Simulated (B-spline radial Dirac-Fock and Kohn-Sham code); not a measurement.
**Electron momentum distribution of Rn²⁰⁺: Compton profiles**

System: the Rn²⁰⁺ ion, configuration [Kr] 4d10 4f14 5s2 5p4.

The run's input, task.json:

```json
{"items": [{
  "Z": 86,
  "q": 20,
  "cfg": [[1, 0, 2], [2, 0, 2], [2, 1, 6], [3, 0, 2], [3, 1, 6], [3, 2, 10], [4, 0, 2], [4, 1, 6], [4, 2, 10], [4, 3, 14], [5, 0, 2], [5, 1, 4]],
  "A": 222,
  "rrms": 5.6915,
  "do": ["scatter"],
  "s": [0.0, 0.05, 0.1, 0.15, 0.2, 0.25, 0.3, 0.35, 0.4, 0.45, 0.5, 0.6, 0.7, 0.8, 0.9, 1.0, 1.1, 1.2, 1.4, 1.6, 1.8, 2.0, 2.5, 3.0, 3.5, 4.0, 5.0, 6.0],
  "pz": [0, 0.1, 0.2, 0.3, 0.4, 0.5, 0.6, 0.8, 1.0, 1.2, 1.4, 1.6, 1.8, 2.0, 2.5, 3.0, 4.0, 5.0, 7.0, 10.0, 15.0, 20.0, 30.0, 40.0, 60.0, 100.0],
  "hv_scatter": [2000, 5000, 8047.8, 10000, 17479.3, 30000, 50000, 500000]
}]}
```

Run with: `python xray_run.py task.json out`

These are calculated numbers from a radial finite-basis atomic code; the model is the impulse approximation on relativistic Hartree-Fock (Dirac-Fock) wave functions, averaged over the configuration. pz is in atomic units of momentum; subshell profiles are per electron, for a selection of subshells; open shells are spread over both j values by their weights.

| pz | J total | J 4p1/2 | J 4d5/2 | J 5p1/2 | J 5p3/2 |
| --- | --- | --- | --- | --- | --- |
| 0 | 4.157 | 0.0810 | 0.0669 | 0.162 | 0.172 |
| 0.3 | 4.139 | 0.0810 | 0.0669 | 0.162 | 0.172 |
| 0.4 | 4.126 | 0.0810 | 0.0669 | 0.162 | 0.172 |
| 0.5 | 4.108 | 0.0810 | 0.0669 | 0.162 | 0.172 |
| 0.6 | 4.087 | 0.0810 | 0.0669 | 0.161 | 0.172 |
| 0.8 | 4.033 | 0.0810 | 0.0669 | 0.160 | 0.170 |
| 1 | 3.965 | 0.0809 | 0.0669 | 0.157 | 0.166 |
| 1.2 | 3.884 | 0.0807 | 0.0669 | 0.153 | 0.160 |
| 1.4 | 3.792 | 0.0804 | 0.0669 | 0.147 | 0.152 |
| 1.6 | 3.693 | 0.0800 | 0.0669 | 0.139 | 0.142 |
| 1.8 | 3.587 | 0.0794 | 0.0668 | 0.129 | 0.130 |
| 2 | 3.480 | 0.0787 | 0.0667 | 0.117 | 0.116 |
| 2.5 | 3.219 | 0.0758 | 0.0662 | 0.0853 | 0.0791 |
| 3 | 2.991 | 0.0715 | 0.0652 | 0.0554 | 0.0481 |
| 4 | 2.640 | 0.0589 | 0.0604 | 0.0209 | 0.0188 |
| 5 | 2.326 | 0.0435 | 0.0518 | 0.0140 | 0.0157 |
| 7 | 1.664 | 0.0178 | 0.0294 | 0.0111 | 0.00998 |
| 10 | 0.9724 | 0.00586 | 0.00784 | 0.00240 | 0.00191 |
| 15 | 0.4831 | 0.00465 | 0.00250 | 0.00128 | 0.00128 |
| 20 | 0.2722 | 0.00175 | 0.00218 | 0.000556 | 0.000386 |
| 30 | 0.1075 | 0.000321 | 0.000659 | 8.16e-05 | 0.000103 |
| 40 | 0.05110 | 0.000289 | 0.000149 | 7.34e-05 | 7.92e-05 |
| 60 | 0.01662 | 0.000106 | 9.88e-06 | 2.76e-05 | 1.93e-05 |
| 100 | 0.003742 | 1.17e-05 | < 1e-6 | 3.02e-06 | 1.21e-06 |

J(0) = 4.157. The 5s1/2 subshell gives the largest part, 12 %.

Mean momentum ⟨p⟩ by subshell (a.u.): 1s1/2 98.3, 2s1/2 35.0, 2p1/2 45.7, 2p3/2 38.2, 3s1/2 17.5, 3p1/2 20.9, 3p3/2 18.6, 3d3/2 22.4, 3d5/2 21.7, 4s1/2 9.29, 4p1/2 10.4, 4p3/2 9.52, 4d3/2 10.7, 4d5/2 10.4, 4f5/2 11.2, 4f7/2 11.1, 5s1/2 4.90, 5p1/2 5.32, 5p3/2 4.98.
